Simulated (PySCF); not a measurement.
PySCF input (PW6B95/def2-TZVPD):

```python
from pyscf import gto, scf, dft

mol = gto.M(
    atom='''
    C     0.77635843    0.00351058   -0.30053964
    C    -0.36815086    0.72391294    0.22613118
    C    -0.37648399   -0.73060304    0.18761481
    H     1.82648590   -0.01070097    0.00894141
    H    -1.00020958    1.44688154   -0.30616980
    H    -1.01661776   -1.41710348   -0.38200967
    ''',
    basis='def2-tzvpd',
    charge=-1,
    spin=2,
    verbose=4,
)

mf = dft.UKS(mol, xc='pw6b95').density_fit(auxbasis='def2-universal-jkfit')
mf.grids.level = 3
mf.conv_tol = 1e-9
mf.max_cycle = 100
mf.max_memory = 1500
mf.kernel()
if not mf.converged:
    mf = mf.newton()
    mf.kernel(mf.make_rdm1())
for _ in range(2):
    mo, _, stable, _ = mf.stability(return_status=True)
    if stable:
        break
    mf.kernel(mf.make_rdm1(mo, mf.mo_occ))
mf.analyze()
```

Output:

```
PySCF version 2.14.0

[INPUT] verbose = 4
[INPUT] num. atoms = 6
[INPUT] num. electrons = 22
[INPUT] charge = -1
[INPUT] spin (= nelec alpha-beta = 2S) = 2
[INPUT] symmetry False subgroup None
[INPUT] Mole.unit = angstrom
[INPUT] Symbol           X                Y                Z      unit          X                Y                Z       unit  Magmom
[INPUT]  1 C      0.776358430000   0.003510580000  -0.300539640000 AA    1.467104807197   0.006634034738  -0.567937609175 Bohr   0.0
[INPUT]  2 C     -0.368150860000   0.723912940000   0.226131180000 AA   -0.695704297923   1.367997194629   0.427325998425 Bohr   0.0
[INPUT]  3 C     -0.376483990000  -0.730603040000   0.187614810000 AA   -0.711451631383  -1.380639651375   0.354540607812 Bohr   0.0
[INPUT]  4 H      1.826485900000  -0.010700970000   0.008941410000 AA    3.451558121380  -0.020221902567   0.016896816067 Bohr   0.0
[INPUT]  5 H     -1.000209580000   1.446881540000  -0.306169800000 AA   -1.890122173366   2.734209845289  -0.578577069613 Bohr   0.0
[INPUT]  6 H     -1.016617760000  -1.417103480000  -0.382009670000 AA   -1.921129139769  -2.677937467368  -0.721893653235 Bohr   0.0

nuclear repulsion = 56.7900433726734
number of shells = 54
number of NR pGTOs = 189
number of NR cGTOs = 138
basis = def2-tzvpd
ecp = {}

******** <class 'pyscf.df.df_jk.DFUKS'> ********
method = DFUKS
initial guess = minao
damping factor = 0
level_shift factor = 0
DIIS = <class 'pyscf.scf.diis.CDIIS'>
diis_start_cycle = 1
diis_space = 8
diis_damp = 0
SCF conv_tol = 1e-09
SCF conv_tol_grad = None
SCF max_cycles = 100
direct_scf = False
number electrons alpha = 12  beta = 10
XC library pyscf.dft.libxc version 7.1.2
    S. Lehtola, C. Steigemann, M. J. T. Oliveira, and M. A. L. Marques,  SoftwareX 7, 1–5 (2018)
XC functionals = pw6b95
    Y. Zhao and D. G. Truhlar,  J. Phys. Chem. A 109, 5656 (2005)
radial grids:
    Treutler-Ahlrichs [JCP 102, 346 (1995); DOI:10.1063/1.469408] (M4) radial grids

becke partition: Becke, JCP 88, 2547 (1988); DOI:10.1063/1.454033
pruning grids: <function nwchem_prune>
grids dens level: 3
symmetrized grids: False
atomic radii adjust function: <function treutler_atomic_radii_adjust>
small_rho_cutoff = 0
Set gradient conv threshold to 3.16228e-05
tot grids = 71784
******** <class 'pyscf.df.df.DF'> ********
auxbasis = def2-universal-jkfit
init E= -116.448265731658
  alpha nocc = 12  HOMO = -0.142896926987461  LUMO = 0.015248289784499
  beta  nocc = 10  HOMO = -0.313620546206266  LUMO = -0.148043279949237

WARN: HOMO -0.142896926987461 >= LUMO -0.148043279949237
[...]
  beta  nocc = 10  HOMO = -0.0378566989950322  LUMO = 0.172973199112226
  HOMO = 0.0573468032255  LUMO = 0.172973199112  gap/eV = 3.14635
Extra cycle  E= -116.118993970928  delta_E= -3.34e-11  |g|= 2.32e-06  |ddm|= 0.000253
converged SCF energy = -116.118993970928  <S^2> = 2.0070474  2S+1 = 3.0046946
uhf_internal: lowest eigs of H = [0.14285032 0.1594947  0.1726775 ]
<class 'pyscf.df.df_jk.DFUKS'> wavefunction is stable in the internal stability analysis
**** SCF Summaries ****
Total Energy =                        -116.118993970928130
Nuclear Repulsion Energy =              56.790043372673360
One-electron Energy =                 -272.309286768905906
Two-electron Energy =                   99.400249425304423
Two-electron Coulomb Energy =          117.080355806952198
DFT Exchange-Correlation Energy =      -17.680106381647779
HOMO-LUMO gap [eV] =                     3.146354492575987
**** MO energy ****
                             alpha | beta                alpha | beta
MO #1   energy= -10.0696536190521  | -10.0606224521419  occ= 1 | 1
MO #2   energy= -10.0644428659887  | -10.0560758001803  occ= 1 | 1
MO #3   energy= -10.0640751580937  | -10.0556848061168  occ= 1 | 1
MO #4   energy= -0.643577168328868 | -0.62417405681612  occ= 1 | 1
MO #5   energy= -0.360588701142774 | -0.336980559316218 occ= 1 | 1
MO #6   energy= -0.352262409854598 | -0.327403367012395 occ= 1 | 1
MO #7   energy= -0.26389155154418  | -0.247847736836899 occ= 1 | 1
MO #8   energy= -0.175156452682032 | -0.119938678507758 occ= 1 | 1
MO #9   energy= -0.101115710700466 | -0.0848371088224447 occ= 1 | 1
MO #10  energy= -0.0689542660370712 | -0.0378566989950322 occ= 1 | 1
MO #11  energy= 0.0468418404361501 | 0.172973199112226  occ= 1 | 0
MO #12  energy= 0.0573468032254656 | 0.186977581680665  occ= 1 | 0
MO #13  energy= 0.17679675167931   | 0.187811353696512  occ= 0 | 0
MO #14  energy= 0.185609572873807  | 0.191601201171658  occ= 0 | 0
MO #15  energy= 0.186949792571831  | 0.195085732331025  occ= 0 | 0
MO #16  energy= 0.242075322377286  | 0.246650256413414  occ= 0 | 0
MO #17  energy= 0.279133471134304  | 0.284150230481206  occ= 0 | 0
MO #18  energy= 0.291402740386098  | 0.300192787315927  occ= 0 | 0
MO #19  energy= 0.302548047421014  | 0.30393464764      occ= 0 | 0
MO #20  energy= 0.311755408805325  | 0.321763951742317  occ= 0 | 0
MO #21  energy= 0.318375255609859  | 0.327766856629639  occ= 0 | 0
MO #22  energy= 0.324837012897647  | 0.332904108196828  occ= 0 | 0
MO #23  energy= 0.363272087182039  | 0.369722668053137  occ= 0 | 0
MO #24  energy= 0.373116341161785  | 0.378931474258943  occ= 0 | 0
MO #25  energy= 0.374519588916387  | 0.37951377887383   occ= 0 | 0
MO #26  energy= 0.388409436457827  | 0.391750955713946  occ= 0 | 0
MO #27  energy= 0.392886934132891  | 0.396172114673614  occ= 0 | 0
MO #28  energy= 0.42340661925705   | 0.427418216029084  occ= 0 | 0
MO #29  energy= 0.423644970004137  | 0.432852172893849  occ= 0 | 0
MO #30  energy= 0.42392181124881   | 0.434298866000655  occ= 0 | 0
MO #31  energy= 0.437987006409911  | 0.446281341906793  occ= 0 | 0
MO #32  energy= 0.459911382584811  | 0.476260125619956  occ= 0 | 0
MO #33  energy= 0.486211481804841  | 0.487682437445936  occ= 0 | 0
MO #34  energy= 0.490864852723306  | 0.503648970191386  occ= 0 | 0
MO #35  energy= 0.502508722061953  | 0.50542613470763   occ= 0 | 0
MO #36  energy= 0.513266527790247  | 0.52063254434072   occ= 0 | 0
MO #37  energy= 0.528387050272747  | 0.529866082972444  occ= 0 | 0
MO #38  energy= 0.528994710826351  | 0.531875235268248  occ= 0 | 0
MO #39  energy= 0.542656004194828  | 0.547507902876049  occ= 0 | 0
MO #40  energy= 0.564914096303425  | 0.570026644512255  occ= 0 | 0
MO #41  energy= 0.58118931417658   | 0.585578031300634  occ= 0 | 0
MO #42  energy= 0.583893196981461  | 0.593108355216381  occ= 0 | 0
MO #43  energy= 0.584305054060215  | 0.595905323971855  occ= 0 | 0
MO #44  energy= 0.61142160393635   | 0.620281548088638  occ= 0 | 0
MO #45  energy= 0.64263691384219   | 0.648774876409467  occ= 0 | 0
MO #46  energy= 0.658674661503414  | 0.669296930111084  occ= 0 | 0
MO #47  energy= 0.670455702175381  | 0.679874467955082  occ= 0 | 0
MO #48  energy= 0.694055518295478  | 0.706747300896602  occ= 0 | 0
MO #49  energy= 0.722704836501348  | 0.729186884234885  occ= 0 | 0
MO #50  energy= 0.729592252617076  | 0.744921662986799  occ= 0 | 0
MO #51  energy= 0.778710765691121  | 0.796156096867199  occ= 0 | 0
MO #52  energy= 0.786599541846213  | 0.801045473921172  occ= 0 | 0
MO #53  energy= 0.79496899944493   | 0.814006773798791  occ= 0 | 0
MO #54  energy= 0.835782309699411  | 0.846120822000984  occ= 0 | 0
MO #55  energy= 0.860427056371051  | 0.874234967285993  occ= 0 | 0
MO #56  energy= 0.871531897053727  | 0.882471148090642  occ= 0 | 0
MO #57  energy= 0.89051700703408   | 0.898726972804463  occ= 0 | 0
MO #58  energy= 0.890565463314979  | 0.901558875212646  occ= 0 | 0
MO #59  energy= 0.912158049404644  | 0.925963851389884  occ= 0 | 0
MO #60  energy= 0.937779917968822  | 0.951165232062024  occ= 0 | 0
MO #61  energy= 1.01685819384176   | 1.03782569314593   occ= 0 | 0
MO #62  energy= 1.1557808560965    | 1.17045140898789   occ= 0 | 0
MO #63  energy= 1.15626137441304   | 1.17692436808058   occ= 0 | 0
MO #64  energy= 1.20730895383124   | 1.22939048135124   occ= 0 | 0
MO #65  energy= 1.30008029643138   | 1.31773636442882   occ= 0 | 0
MO #66  energy= 1.30368935854252   | 1.32081479815239   occ= 0 | 0
MO #67  energy= 1.35906533354508   | 1.37712324377966   occ= 0 | 0
MO #68  energy= 1.36292466994821   | 1.38315492723386   occ= 0 | 0
MO #69  energy= 1.37022067633467   | 1.38428558774519   occ= 0 | 0
MO #70  energy= 1.38023707888767   | 1.40306603196186   occ= 0 | 0
MO #71  energy= 1.46758030930535   | 1.48841755768535   occ= 0 | 0
MO #72  energy= 1.48825100451104   | 1.50998552084513   occ= 0 | 0
MO #73  energy= 1.51565720413372   | 1.53951716435645   occ= 0 | 0
MO #74  energy= 1.56056747012093   | 1.57579222344196   occ= 0 | 0
MO #75  energy= 1.59733665980659   | 1.60921514062618   occ= 0 | 0
MO #76  energy= 1.86420009550677   | 1.879883082778     occ= 0 | 0
MO #77  energy= 1.86944385489668   | 1.90607798596696   occ= 0 | 0
MO #78  energy= 1.9983715877278    | 2.0214116717283    occ= 0 | 0
MO #79  energy= 2.00492151446904   | 2.0337451949925    occ= 0 | 0
MO #80  energy= 2.01799031806881   | 2.0365845989067    occ= 0 | 0
MO #81  energy= 2.03516890527331   | 2.05068452282598   occ= 0 | 0
MO #82  energy= 2.04429160801449   | 2.05680532899498   occ= 0 | 0
MO #83  energy= 2.09071649273638   | 2.10369260266434   occ= 0 | 0
MO #84  energy= 2.1053805924995    | 2.12093123916318   occ= 0 | 0
MO #85  energy= 2.20126260589301   | 2.21963694032371   occ= 0 | 0
MO #86  energy= 2.25569673547088   | 2.27600463255399   occ= 0 | 0
MO #87  energy= 2.3106731629186    | 2.33057983934805   occ= 0 | 0
MO #88  energy= 2.33203366481242   | 2.34929063734782   occ= 0 | 0
MO #89  energy= 2.37399035580101   | 2.38641814776678   occ= 0 | 0
MO #90  energy= 2.40315985206386   | 2.41576296559317   occ= 0 | 0
MO #91  energy= 2.48165636949597   | 2.49248079641649   occ= 0 | 0
MO #92  energy= 2.49148181425566   | 2.50897148195854   occ= 0 | 0
MO #93  energy= 2.52811272201302   | 2.54704585640114   occ= 0 | 0
MO #94  energy= 2.6312476291515    | 2.64453100940818   occ= 0 | 0
MO #95  energy= 2.69170702656798   | 2.70941637154472   occ= 0 | 0
MO #96  energy= 2.73380399832866   | 2.74943883673112   occ= 0 | 0
MO #97  energy= 2.80032289618357   | 2.81477971763672   occ= 0 | 0
MO #98  energy= 2.86040748941689   | 2.87581028950196   occ= 0 | 0
MO #99  energy= 2.8745686083856    | 2.89619247741071   occ= 0 | 0
MO #100 energy= 2.93741845139321   | 2.95295659689506   occ= 0 | 0
MO #101 energy= 2.95765934128499   | 2.9781498342756    occ= 0 | 0
MO #102 energy= 2.98417469602547   | 3.00779136998921   occ= 0 | 0
MO #103 energy= 3.1117296360192    | 3.12770961386832   occ= 0 | 0
MO #104 energy= 3.11242177052288   | 3.13205244140587   occ= 0 | 0
[...]
```
